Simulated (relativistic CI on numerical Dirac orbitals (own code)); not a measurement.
Method of calculation: Dirac-Coulomb-Breit CI, orbitals from a KLI potential per configuration, model QED (radiative potential, 1s self-energy scaled to tabulated hydrogen-like ionisation energies), unscaled Slater integrals (own radial code, finite nucleus).

The strongest absorption lines from the ground level of an ion, among the configurations computed and to levels below about 5060 eV (vacuum wavelength in nm, gf): 0.26337 (1.2), 0.26349 (0.77), 0.26361 (0.42), 0.55957 (1.1), 0.57458 (1.1), 1.5034 (0.84), 1.5097 (0.52), 1.5103 (1.2).

(1) Which ion is it?
A. No84+
B. No82+
C. Ra68+
D. Lv96+

## Answers

(1) B. No82+ has 20 electrons and the ground level 3s2 3p6 3d2 3F_2; the strongest line goes to 3s2 3p5 3d2 4s 3G°_3. The pattern of lines fixes the number of electrons, and along that sequence the line energies rise steadily with the charge (about as its square where n changes within one kind of shell, about linearly where n is kept but much faster in heavy ions where fine structure, which grows about as Z⁴, sets the gap, and irregularly where shells cross), which fixes Z. Configurations outside the model, such as inner-shell arrays, can give stronger lines. At this charge energies of transitions that change n are usually good to better than 1 %, and those within a shell (Δn = 0) to a few per cent.

LS names give the leading component of a level, which can be under half, so a name can repeat, a term be missing and a line seem to break the LS rules.

The run behind this took 0.69 s (wall time) on one thread of Intel Xeon 6975P-C (Granite Rapids). The host was shared with other jobs, which can slow a run.
